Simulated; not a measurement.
Task: Dipole-allowed excitations along the series with 86 electrons in [Rn]. All-electron calculation, scalar-relativistic Kohn-Sham, LB94 model potential, spin-polarised, spherical densities, finite nucleus; Fermi nuclear charge, rms radius of each element as measured or else 0.836 A^(1/3) + 0.57 fm. Program: a radial shooting solver on a logarithmic mesh with Libxc functionals. Time-dependent linear response with the Hartree and adiabatic LDA kernel, continuum included through the Sternheimer equations, no spin-orbit coupling, so fine structure and intercombination lines are absent. Lines are the poles of the dipole polarisability below minus the highest occupied eigenvalue, found on a grid refined at the orbital gaps; the lowest seven at most are given, and weak or close lines can be missed. The first line takes the name of the lowest orbital gap if no other gap lies below it; otherwise a line is named after a gap within 0.6 % of it, if that gap stands alone.

| species | -e(HOMO) (eV) | lowest orbital gap (eV) | first line (eV) | f | strongest line (eV) | its f | static alpha (bohr^3) |
|---|---|---|---|---|---|---|---|
| Th4+ | 61.974 | 6p-6d 23.501 | 25.787 (6p-7s) | 0.0558 | 28.043 (unassigned) | 6.78 | 7.735 |
| Pa5+ | 77.385 | 6p-6d 26.560 | 32.073 (unassigned) | 6.74 | the first | 6.74 | 6.160 |

Estimate the first line of U6+, its oscillator strength and the static polarisability.

Result: 34.603 eV (6p-6d), f = 2.86, alpha = 5.028 bohr^3.

Run times: 3 timed runs behind this needed 32 to 36 s of wall time each, on one thread (processor not recorded).
